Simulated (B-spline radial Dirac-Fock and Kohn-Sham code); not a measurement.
**EELS cross sections of the Po O4 (5d3/2) edge**

System: neutral polonium in the configuration [Xe] 4f14 5d10 6s2 6p4. These are calculated numbers from a radial B-spline solver; the model is the first Born approximation with generalised oscillator strengths from a Dirac-Hartree-Slater potential (longitudinal and transverse terms; continuum final states only, so no white lines or fine structure). The edge is taken at 41.47 eV (orbital energy of the model).

The run's input, task.json:

```json
{"items": [{
  "Z": 84,
  "q": 0,
  "cfg": [[1, 0, 2], [2, 0, 2], [2, 1, 6], [3, 0, 2], [3, 1, 6], [3, 2, 10], [4, 0, 2], [4, 1, 6], [4, 2, 10], [4, 3, 14], [5, 0, 2], [5, 1, 6], [5, 2, 10], [6, 0, 2], [6, 1, 4]],
  "A": 209,
  "rrms": 5.5628,
  "do": "eels",
  "beams": [[60, 10], [60, 50], [60, 100], [100, 5], [100, 20], [100, 50], [100, 100], [120, 5], [120, 10], [120, 50], [200, 5], [300, 20], [300, 50], [300, 100]]
}]}
```

Command: `python xray2_run.py task.json out`

Edge shape dσ/dE in barn per eV:

```
E − edge (eV)  60 kV, 50 mrad  120 kV, 10 mrad  300 kV, 50 mrad
            1            3750             2040             1440
            3            5120             2830             1980
            6           10100             5850             3990
           10           25200            14900            10000
           15           34900            20400            13900
           20           25400            14600            10100
           30           12300             6720             4870
           40            6700             3410             2620
           50            3940             1830             1520
           65            2090              810              790
           80            1280              402              479
          100             753              174              279
          125             423             67.1              160
          150             253             28.9              101
          200             103             9.06             49.9
          250            50.0             5.68             31.1
          300            28.4             4.64             22.4
```

For the first setting the maximum lies 15 eV above the edge. The intensity 300 eV above the edge is 0.081 % of the maximum.
